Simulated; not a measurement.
System: HSiOI, charge 0, singlet. It is a silylene with iodine and OH on silicon, and such silylenes have singlet ground states. HSiOI (SMILES [Si](I)O).
B3LYP-D3(BJ)/def2-TZVP minimum from the program:
```xyz
4

Si    -0.2007    -1.3085     1.1035
I      0.2142     0.7463    -0.2903
O     -0.9191    -2.2615    -0.0390
H     -1.1890    -3.1428     0.2460
```
Charge 0, spin multiplicity 1.

Total energies in def2-TZVPP, 18 correlated electrons, 15 frozen orbitals. UHF or UKS for unpaired electrons; spin-orbit terms are left out. Correlated methods leave the cores frozen (noble-gas shells, and filled d and f shells in the p block). Past Kr the def2 sets carry scalar-relativistic core potentials. Spin-orbit terms, left out, reach several kcal/mol for Br and I, and more for heavier atoms. The restricted determinant of HIOSi (O[Si]I, singlet) is unstable towards broken spin symmetry in at least one set run.

```csv
method,program,energy (Eh),minus CCSDT(Q) (mEh)
HF,unnamed code,-661.14103,523.98
MP2,unnamed code,-661.61665,48.36
CCSD,unnamed code,-661.64118,23.83
CCSD(T),unnamed code,-661.66278,2.23
CCSDT(Q),unnamed code,-661.66501,0.00
```

Rough core times of the program's runs on a shared machine: CCSD(T) under 20 s, CCSDT(Q) 60 min.
